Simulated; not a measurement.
Rg, configuration [Rn] 5f14 6d10 7d1 (a chosen configuration; the ground configuration is not known).

Method: scalar-relativistic Kohn-Sham, PBE, spin-polarised, spherical densities, point nucleus; open shells are filled with parallel spins first (spin-orbit coupling, left out, can overturn this in heavy ions); computed with a radial shooting solver on a logarithmic mesh with Libxc functionals.

Energy parts (hartree):
total: -45923.6470
kinetic: 61410.1215
electron-nucleus: -123018.5762
Hartree: 16357.5974
exchange-correlation: -672.7898

Orbitals (lengths in bohr, moments of r in powers of bohr; r(90%) holds 90 % of the orbital's charge):
1s up: occ. 1; eigenvalue (hartree) -6944.032; <r^2> 0.0001430; <r^4> 6.430e-08; r(90%) 0.0189
1s down: occ. 1; eigenvalue (hartree) -6944.032; <r^2> 0.0001430; <r^4> 6.430e-08; r(90%) 0.0189
2s up: occ. 1; eigenvalue (hartree) -1407.761; <r^2> 0.002086; <r^4> 7.886e-06; r(90%) 0.0659
2s down: occ. 1; eigenvalue (hartree) -1407.761; <r^2> 0.002086; <r^4> 7.886e-06; r(90%) 0.0659
2p up: occ. 3; eigenvalue (hartree) -1055.817; <r^2> 0.002181; <r^4> 9.648e-06; r(90%) 0.0692
2p down: occ. 3; eigenvalue (hartree) -1055.817; <r^2> 0.002181; <r^4> 9.648e-06; r(90%) 0.0692
3s up: occ. 1; eigenvalue (hartree) -375.9777; <r^2> 0.01361; <r^4> 0.0002819; r(90%) 0.161
3s down: occ. 1; eigenvalue (hartree) -375.9777; <r^2> 0.01361; <r^4> 0.0002819; r(90%) 0.161
3p up: occ. 3; eigenvalue (hartree) -282.1858; <r^2> 0.01640; <r^4> 0.0004215; r(90%) 0.178
3p down: occ. 3; eigenvalue (hartree) -282.1858; <r^2> 0.01640; <r^4> 0.0004215; r(90%) 0.178
3d up: occ. 5; eigenvalue (hartree) -225.8945; <r^2> 0.01400; <r^4> 0.0003396; r(90%) 0.169
3d down: occ. 5; eigenvalue (hartree) -225.8945; <r^2> 0.01400; <r^4> 0.0003396; r(90%) 0.169
4s up: occ. 1; eigenvalue (hartree) -106.7302; <r^2> 0.06091; <r^4> 0.005285; r(90%) 0.332
4s down: occ. 1; eigenvalue (hartree) -106.7302; <r^2> 0.06091; <r^4> 0.005285; r(90%) 0.332
4p up: occ. 3; eigenvalue (hartree) -76.46644; <r^2> 0.07746; <r^4> 0.008661; r(90%) 0.376
4p down: occ. 3; eigenvalue (hartree) -76.46644; <r^2> 0.07746; <r^4> 0.008661; r(90%) 0.376
4d up: occ. 5; eigenvalue (hartree) -55.04265; <r^2> 0.08358; <r^4> 0.01055; r(90%) 0.397
4d down: occ. 5; eigenvalue (hartree) -55.04264; <r^2> 0.08358; <r^4> 0.01055; r(90%) 0.397
4f up: occ. 7; eigenvalue (hartree) -34.99746; <r^2> 0.07579; <r^4> 0.009664; r(90%) 0.390
4f down: occ. 7; eigenvalue (hartree) -34.99745; <r^2> 0.07579; <r^4> 0.009664; r(90%) 0.390
5s up: occ. 1; eigenvalue (hartree) -27.38553; <r^2> 0.2361; <r^4> 0.07724; r(90%) 0.646
5s down: occ. 1; eigenvalue (hartree) -27.38552; <r^2> 0.2361; <r^4> 0.07724; r(90%) 0.646
5p up: occ. 3; eigenvalue (hartree) -17.38196; <r^2> 0.3189; <r^4> 0.1430; r(90%) 0.754
5p down: occ. 3; eigenvalue (hartree) -17.38195; <r^2> 0.3189; <r^4> 0.1430; r(90%) 0.754
5d up: occ. 5; eigenvalue (hartree) -9.62706; <r^2> 0.4114; <r^4> 0.2480; r(90%) 0.868
5d down: occ. 5; eigenvalue (hartree) -9.62705; <r^2> 0.4114; <r^4> 0.2480; r(90%) 0.868
5f up: occ. 7; eigenvalue (hartree) -2.52855; <r^2> 0.6219; <r^4> 0.6575; r(90%) 1.10
5f down: occ. 7; eigenvalue (hartree) -2.52854; <r^2> 0.6219; <r^4> 0.6575; r(90%) 1.10
6s up: occ. 1; eigenvalue (hartree) -4.89506; <r^2> 0.9983; <r^4> 1.401; r(90%) 1.33
6s down: occ. 1; eigenvalue (hartree) -4.89503; <r^2> 0.9983; <r^4> 1.401; r(90%) 1.33
6p up: occ. 3; eigenvalue (hartree) -2.27538; <r^2> 1.612; <r^4> 3.805; r(90%) 1.71
6p down: occ. 3; eigenvalue (hartree) -2.27532; <r^2> 1.612; <r^4> 3.804; r(90%) 1.71
6d up: occ. 5; eigenvalue (hartree) -0.43955; <r^2> 3.777; <r^4> 25.44; r(90%) 2.74
6d down: occ. 5; eigenvalue (hartree) -0.43927; <r^2> 3.772; <r^4> 25.37; r(90%) 2.74
7s up: occ. 0; eigenvalue (hartree) -0.49689; <r^2> 6.689; <r^4> 68.63; r(90%) 3.55
7s down: occ. 0; eigenvalue (hartree) -0.49608; <r^2> 6.682; <r^4> 68.60; r(90%) 3.54
7p up: occ. 0; eigenvalue (hartree) -0.14989; <r^2> 18.28; <r^4> 595.0; r(90%) 6.08
7p down: occ. 0; eigenvalue (hartree) -0.14853; <r^2> 17.30; <r^4> 484.2; r(90%) 5.88
7d up: occ. 1; eigenvalue (hartree) -0.02954; <r^2> 116.2; <r^4> 20530; r(90%) 14.8

The highest occupied level is 7d up at -0.804 eV. The configuration is held as typed, so some empty levels lie below it. Spin moment in Bohr magnetons: 1. Summed over all electrons, <r^2> = 183.6 bohr^2, which gives a Langevin (diamagnetic) susceptibility term of -145 x 10^-6 cm^3/mol. The density falls to 0.001 e/bohr^3 at r = 4.05 bohr.

The run behind this took 0.61 s of wall time on one thread of Intel Xeon Platinum 8375C. The host was shared with other jobs.
